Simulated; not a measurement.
Problem. Ra50+, configuration [Kr] 4d2 (the NIST ground configuration). Method: non-relativistic Kohn-Sham, LDA (Slater exchange, Perdew-Wang correlation), spin-unpolarised, spherical densities, point nucleus; relativity is left out, which matters for an element this heavy; computed with a radial shooting solver on a logarithmic mesh with Libxc functionals. Some entries of the table are withheld. Estimate them.

orbital  occ.  eigenvalue (hartree)  r(max) (bohr)  <r^2> (bohr^2)
1s          2                   (1)        0.01142       0.0003951
2s          2             -671.0251        0.06184             (2)
2p          6             -651.6153        0.04787        0.004465
3s          2             -232.4801         0.1664         0.03575
3p          6             -223.3851         0.1559             (3)
3d         10             -206.6679         0.1215         0.02462
4s          2             -111.8387         0.3435          0.1347
4p          6             -107.7205         0.3379          0.1318
4d          2                   (4)         0.3197          0.1226

Solution. 
(1) 1s eigenvalue (hartree): -3456.935
(2) 2s <r^2> (bohr^2): 0.006075
(3) 3p <r^2> (bohr^2): 0.03258
(4) 4d eigenvalue (hartree): -100.4158

Time and hardware: the run behind this took 0.07 s on one thread (processor not recorded).
